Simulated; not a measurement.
Geometry (Å), basis def2-TZVPD:
```xyz
2

Au     0.00000     0.00000    -0.43695
Cl     0.00000     0.00000     2.03054
```

Output of a run of the program:

```
Functional definition: HSE06
integrals: 0.03 GiB planned
719 factors; their error is unknown
integrals: 0.06 GiB planned
55 factors; integrals over basis functions are off by at most 7.8e-5 eV
mean field: 0.36 GiB planned
mean field evaluation 1: about -16211.9151 eV, gradient 2.5e1 eV
mean field evaluation 2: about -16209.0442 eV, gradient 3.9e1 eV
mean field evaluation 4: about -16214.4070 eV, gradient 2.0e0 eV
mean field evaluation 8: about -16214.4942 eV, gradient 7.2e-2 eV
mean field evaluation 16: about -16214.4943 eV, gradient 5.4e-5 eV
mean field -16214.49425191 eV, -595.8716731787 hartree, gradient 5.4e-5 eV, S^2 0.754651; 0 other end points of the search recorded, 0 dependent functions left out
the calculation of the forces begins
reference -16214.49428735 eV, -595.8716744810 hartree; 19, 18 occupied and 70, 71 virtual orbitals, 719 factors
Total energy: -16214.49428735 eV, -595.8716744810 hartree
Atom 0 at    -0.000000    -0.000000    -0.436952 Å, force     0.000000     0.000000     0.252650 eV/Å
Atom 1 at     0.000000     0.000000     2.030542 Å, force    -0.000000     0.000000    -0.252650 eV/Å
Dipole moment:     0.000000    -0.000000    -0.697225 e Å
```

Q: Write an input that produces this run.

A: This is not unique; one that fits is 
Input:
```yaml
crystal:
  periodic: [false, false, false]
  atoms:
    - {symbol: Au, position_ang: [-0.00000000, -0.00000000, -0.43695199]}
    - {symbol: Cl, position_ang: [0.00000000, 0.00000000, 2.03054158]}
basis:
  gaussian:
    orbitals: def2-TZVPD
hamiltonian:
  xc: {name: HSE06}
total_charge: -1
magnetization: {spin_polarized: true, initial_magnetization: 1}
output: {forces: true}
```

The spin state was set by rule; other spins were not relaxed.
